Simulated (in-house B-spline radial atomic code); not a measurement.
Successive ionisation energies of rutherfordium; each step leads to the configuration of the next row (after the last: [Ar] 3d3/2(4)). Dirac energy differences include first-order Breit, QED and recoil terms. NIST's values go from ground level to ground level; the uncertainty of those that are theory runs from under 0.1 % in few-electron ions to several per cent in heavy many-electron ones. Computed with a radial B-spline atomic code at the basis-set limit: Dirac-Hartree-Fock, jj configuration that fills j = l - 1/2 first, finite nuclei.

A number in brackets counts the electrons of a j subshell.

```tsv
ion	configuration	ionisation energy (eV)	tabulated value (eV)	tabulated kind	computed minus tabulated (eV)	highest orbital	largest mean radius (bohr)
Rf77+	[Ar] 3d3/2(4) 3d5/2(5)	10368.3	10360	tabulated theory	8	3d5/2	0.12962
Rf78+	[Ar] 3d3/2(4) 3d5/2(4)	?	?	tabulated theory	?	?	?
Rf79+	[Ar] 3d3/2(4) 3d5/2(3)	10770.2	10780	tabulated theory	-10	3d5/2	0.12862
Rf80+	[Ar] 3d3/2(4) 3d5/2(2)	?	?	tabulated theory	?	?	?
Rf81+	[Ar] 3d3/2(4) 3d5/2(1)	11178.4	11180	tabulated theory	-2	3d5/2	0.12764
```

Q: Fill in the row of Rf78+.

A: ionisation energy (eV): 10568.5; tabulated value (eV): 10560; computed minus tabulated (eV): 8; highest orbital: 3d5/2; largest mean radius (bohr): 0.12912.

Q: Fill in the row of Rf80+.

A: ionisation energy (eV): 10973.5; tabulated value (eV): 10980; computed minus tabulated (eV): -6; highest orbital: 3d5/2; largest mean radius (bohr): 0.12813.

Cost: 6 timed runs behind this took 0.24 to 0.42 s of wall time each (median 0.34 s), on one thread (processor not recorded).
